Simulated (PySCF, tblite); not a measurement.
Isomers of C7H4NOP. Method: GFN2-xTB as coded in tblite; computed harmonic values from a numerical Hessian at the method's own geometry, unscaled. Against measured fundamentals such values can be off by several per cent, at times by over 20. One conformer each.

Electronic energies: PBE0/pcSseg-1 single points on the GFN2-xTB geometries (PySCF, gas phase).

```json
{"SMILES": "C#Cc1cncpc1C=O", "electronic energy, lowest = 0 (kcal/mol)": "42.7"}
{"SMILES": "C#Cc1cpcnc1C=O", "electronic energy, lowest = 0 (kcal/mol)": "41.8"}
{"SMILES": "N#Cc1ccc(C=O)pc1", "electronic energy, lowest = 0 (kcal/mol)": "0.0"}
{"SMILES": "C#Cc1pc(C)oc1C#N", "electronic energy, lowest = 0 (kcal/mol)": "44.2"}
```

Task: How do GFN2-xTB zero-point energies change the relative energies?

Result: 
```csv
SMILES,ZPE (kcal/mol),of it from modes above 1550 cm⁻¹,electronic (kcal/mol),"with ZPE, lowest = 0 (kcal/mol)",lowest mode (cm⁻¹),rings
N#Cc1ccc(C=O)pc1,55.6,23.0,0.0,0.0,57,1
C#Cc1cpcnc1C=O,54.3,23.2,41.8,40.5,55,1
C#Cc1cncpc1C=O,54.4,23.2,42.7,41.5,74,1
C#Cc1pc(C)oc1C#N,54.7,24.4,44.2,43.3,69,1
```

The zero-point energies span 1.3 kcal/mol, from `C#Cc1cpcnc1C=O` to `N#Cc1ccc(C=O)pc1`. The order is unchanged.

Task: And how do the electronic energies of GFN2-xTB itself compare?

Result: `N#Cc1ccc(C=O)pc1` 0.0; `C#Cc1cpcnc1C=O` 21.4; `C#Cc1cncpc1C=O` 19.8; `C#Cc1pc(C)oc1C#N` 19.6 kcal/mol, lowest = 0. Against the energies above, taken from the same isomer `N#Cc1ccc(C=O)pc1`, the largest difference is 24.6 kcal/mol.

Task: What do entropy and thermal enthalpy add at 298.15 K and 1 bar (rigid rotor, harmonic oscillator, one conformer each)?

Result: 
```tsv
SMILES	point group	symmetry number	S (cal/(mol K))	H − H(0) (kcal/mol)	ZPE + H − H(0) − TS (kcal/mol)
N#Cc1ccc(C=O)pc1	Cs	1	94.8	6.32	33.7
C#Cc1cpcnc1C=O	Cs	1	95.8	6.50	32.3
C#Cc1cncpc1C=O	Cs	1	96.3	6.56	32.3
```

Not tabulated: `C#Cc1pc(C)oc1C#N` (point group not settled).

Wall time of the runs with 14 atoms in the input, where recorded: PBE0/pcSseg-1 NMR shielding in PySCF (4 runs), 29 s to 2.1 min each. They ran on one thread of Arm Neoverse V2 (where recorded). Some hosts were shared with other jobs, which can slow a run.
